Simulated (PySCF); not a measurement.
# A series of derivatives of [SiH3][GeH2][GeH3]

Parent skeleton `[SiH3:1][GeH2:2][GeH3:3]`; one hydrogen on atom 3 is replaced by X. Hydrogens on one atom are averaged.

Computed data (PySCF 2.14.0 with density-fitted response routines): structure optimised with PBE0-D3(BJ)/def2-SVP, shieldings: GIAO PBE0/pcSseg-1. Relativity neglected, no solvent model, one averaged value for each set of equivalent atoms, one computed conformer.

Scale: 29Si (σref 351.99) and 1H (σref 31.27) vs TMS; 73Ge (σref 1330.28) vs GeMe4 (reference shieldings calculated alike).

Parent (X = H): Si1 -98.2, Ge2 -357.5, Ge3 -321.9, H(Si1) 3.74, H(Ge2) 3.49, H(Ge3) 3.67 ppm. Effects are Δδ = δ(X) − δ(H), positive for deshielding.

(1) Order these by the shift of Si1, most shielded first.
A. X = CH2Cl
B. X = SSiH3
C. X = OCH3

(2) Order these by the shift of H(Ge2), most shielded first.
A. X = OCH3
B. X = OSiH3
C. X = SSiH3

(3) Order these by the shift of Ge2, most shielded first.
A. X = SSiH3
B. X = OCH3
C. X = OSiH3
D. X = CH2Cl
E. X = C2H5

Results:

(1) B (-2.9 ppm), C (+1.4 ppm), A (+4.3 ppm).

(2) A (-0.09 ppm), B (+0.11 ppm), C (+0.24 ppm).

(3) B (-11.6 ppm), E (-9.8 ppm), D (-6.2 ppm), C (+1.0 ppm), A (+18.2 ppm).

Cost: 6 timed runs behind this (PBE0/pcSseg-1 NMR shielding; inputs of 11 to 17 atoms) took 16 to 42 s of wall time each (median 31 s), on one thread (processor not recorded).
